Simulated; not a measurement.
Molecule: disilicon carbide, CSi$_{2}$ (charge 0, singlet). 
Geometry from a B3LYP-D3(BJ)/def2-TZVP optimisation:
```xyz
3

Si     0.1151     0.0000    -1.5581
C     -0.5372     0.0000     0.0000
Si     0.1151     0.0000     1.5581
```
Charge 0, spin multiplicity 1.

Parts of the frozen-core correlation energy in STO-3G (hartree). Frozen orbitals: 11; correlated occupied orbitals by spin: 6 and 6; virtual: 6 and 6.

| term | value |
|---|---|
| reference (HF) | -608.40888 |
| MP2 opposite-spin | ___ |
| MP2 same-spin | ___ |
| CCSD correlation | ___ |
| (T) | -0.01836 |
| FCI minus CCSD(T) | -0.00245 |
| T1 diagnostic | 0.026 |
| largest doubles amplitude | 0.106 |

Task: What belongs in the gaps?

Result: 
- MP2 opposite-spin, value: -0.13854
- MP2 same-spin, value: -0.04776
- CCSD correlation, value: -0.18296
